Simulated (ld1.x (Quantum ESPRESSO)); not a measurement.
Varying the TM potential for Np (Z = 93)

Base potential:

* Element: Np (Z = 93)
* Generator: ld1.x (Quantum ESPRESSO) 7.5
* Type: norm-conserving Troullier–Martins (Kleinman–Bylander form)
* Functional: revPBE
* Relativity: scalar-relativistic
* Frozen core: [Rn]
* Valence charge: 7
* Reference configuration: 5f4 6d1 7s2 7p0
* Partial waves: 7s (bound): rc 2.85 bohr; 6d (bound): rc 3.40 bohr; 5f (bound): rc 1.40 bohr; 7p (bound, empty): rc 4.15 bohr
* Local potential: the p channel
* Core correction: none

Cutoffs, loose and tight: the cutoffs (Ry, on a coarse ladder) from which the occupation-weighted sum of valence levels, in a spherical-Bessel basis at the reference potential, stays within 10 and 1 mRy of its value at 400 Ry. They do not see the model core or the augmentation charge, which bear on the density cutoff. Test errors are all-electron minus pseudo excitation energies from the reference, over the configurations 5f4 6d1 7s1 7p0; 5f4 6d1 7s0 7p0; 5f4 6d0 7s0 7p0; 5f4 6d1 7s1.5 7p0; 5f4 6d0 7s2 7p1; 5f5 6d0 7s2 7p0; 5f4 6d1 7s1 7p1. A dash means not determined; rows that change the core or the reference have their own tests. The largest error is taken over the tests solved by every variant that gives reliable tests at all: 5f4 6d0 7s0 7p0; 5f4 6d0 7s2 7p1; 5f4 6d1 7s0 7p0; 5f4 6d1 7s1 7p0; 5f4 6d1 7s1 7p1; 5f4 6d1 7s1.5 7p0.

```csv
change,outcome,"cutoff, loose","cutoff, tight",bound ghosts,largest test error (meV)
base,generated,110 Ry,140 Ry,none,+414
core correction a·sin(br)/r model core inside 0.56 bohr,generated,110 Ry,140 Ry,none,-359
core correction a·sin(br)/r model core inside 0.76 bohr,failed: run_pseudo: Errors in PS-KS equation,–,–,–,–
core correction a·sin(br)/r model core inside 1.00 bohr,generated,110 Ry,140 Ry,none,-359
core correction a·sin(br)/r model core inside 1.18 bohr,generated,110 Ry,140 Ry,none,-358
core correction a·sin(br)/r model core inside 1.32 bohr,generated,110 Ry,140 Ry,none,-358
core correction a·sin(br)/r model core inside 1.52 bohr,failed: run_pseudo: Errors in PS-KS equation,–,–,–,–
core correction a·sin(br)/r model core inside 1.70 bohr,generated,110 Ry,140 Ry,none,-359
```

Timing: 8 timed runs behind this (2 unconverged or failed) lasted 0.57 to 2.8 s of wall time each (median 2.5 s), on one thread (processor not recorded).
